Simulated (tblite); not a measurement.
Species: C7H14SSi.
Geometry (GFN2-xTB, Å), atoms numbered from 1 in this order:
```xyz
23
C7H14SSi angstrom
Si     3.456    0.783   -0.528
S      2.518   -1.062    0.000
C      0.840   -0.452    0.385
C     -0.118   -1.532    0.897
C     -1.069   -1.248   -0.279
C     -2.336   -0.473    0.073
C     -1.873    0.977    0.233
C     -0.789    1.136   -0.835
C     -0.068   -0.207   -0.831
H      4.814    0.398   -0.863
H      2.736    1.377   -1.651
H      3.377    1.668    0.631
H      0.954    0.408    1.045
H     -0.531   -1.341    1.886
H      0.318   -2.528    0.880
H     -1.273   -2.112   -0.908
H     -2.817   -0.857    0.972
H     -3.047   -0.543   -0.752
H     -1.444    1.125    1.225
H     -2.689    1.688    0.106
H     -1.250    1.300   -1.811
H     -0.116    1.968   -0.627
H      0.402   -0.444   -1.784
```

All values are computed: GFN2-xTB (tblite) harmonic vibrations without scaling, gas phase. Errors from tens to a few hundred cm⁻¹ against measured bands are possible. Modes of hydrogen on silicon can be 10 to 20 % off. One conformer, not necessarily the lowest.

Harmonic wavenumbers (cm⁻¹): 39.2, 54.9, 106.0, 126.9, 196.3, 220.1, 260.5, 336.6, 393.8, 523.9, 538.7, 557.5, 577.7, 606.0, 668.3, 741.9, 768.0, 792.3, 798.9, 846.1, 864.8, 906.4, 941.2, 958.8, 993.9, 999.2, 1012.8, 1023.0, 1086.8, 1095.0, 1115.6, 1127.9, 1144.8, 1171.8, 1185.5, 1193.8, 1228.0, 1232.6, 1240.5, 1256.9, 1277.5, 1296.3, 1309.5, 1320.3, 1323.9, 1462.5, 1482.5, 1484.4, 1501.0, 2278.7, 2297.5, 2382.9, 2952.2, 2972.9, 2976.5, 2986.0, 2989.4, 2992.8, 2996.3, 3002.6, 3004.6, 3011.8, 3024.8.

A = 2437, B = 711.7, C = 600.6 MHz; mass 158.059 u (most abundant isotopes); point group C1, symmetry number 1.

Q: Zero-point energy?

A: Half the sum of the wavenumbers: 41630 cm⁻¹ = 119.03 kcal/mol.

Q: Give the ideal-gas entropy at 500 K and 1 bar in the rigid-rotor, harmonic-oscillator model (classical rotation).

A: Translation 43.68, rotation 31.65, vibration 53.38: S = 128.7 cal/(mol K).

Q: And Cp and H(500 K) − H(0)?

A: Cp = 66.15 cal/(mol K), of which vibrations give 58.20 (their classical limit is 63 R = 125.2); H(500 K) − H(0) = 18.01 kcal/mol without the zero-point energy, 14.04 from vibrations.

Q: Which modes carry the vibrational entropy at 500 K?

A: 39.2 cm⁻¹: 6.32; 54.9 cm⁻¹: 5.66; 106.0 cm⁻¹: 4.35; 126.9 cm⁻¹: 4.00; 196.3 cm⁻¹: 3.15; 220.1 cm⁻¹: 2.93 cal/(mol K); the other 57 give 26.97 together.

Q: What must be added to the electronic energy to get the Gibbs energy at 500 K and 1 bar?

A: ZPE + [H(500 K) − H(0)] − T·S = 119.03 + 18.01 − 64.36 = 72.68 kcal/mol.

Q: Blend soft modes into free rotors: weight 1/[1 + (100 cm⁻¹/ν̃)⁴] for the oscillator and the rest for a rotor with moment μB/(μ + B), μ = h/(8π²ν), B = 10⁻⁴⁴ kg m². What vibrational entropy results?

A: 49.11 cal/(mol K) in place of 53.38, which changes −T·S at 500 K by +2.14 kcal/mol.

Q: How do the functions run with temperature in this model?

A: 
```
 T (K)  S (cal/(mol K))  Cp (cal/(mol K))  H − H(0) (kcal/mol)  G − H(0) (kcal/mol)  ln q(vib)
   150             80.2              23.1                 2.36                -9.66       3.33
   250             94.5              34.7                 5.22               -18.41       5.92
298.15            101.2              41.2                 7.05               -23.12       7.18
   400            115.2              54.8                11.95               -34.14       9.94
   600            141.6              75.5                25.11               -59.87      15.57
   900            176.3              94.9                50.94              -107.71      23.96
```

q(vib) and H(0) count from the zero-point level.

Hindered rotation and anharmonicity are outside this model. Other conformers, if any are populated, would add a mixing term that is left out. The structure is chiral; the term R ln 2 for an equal mix with its mirror image is left out.

Cost: the GFN2-xTB harmonic vibrations run behind this (23 atoms in its input) needed 0.96 s of wall time on one thread of Arm Neoverse V2. The host was shared with other jobs, which can slow a run.
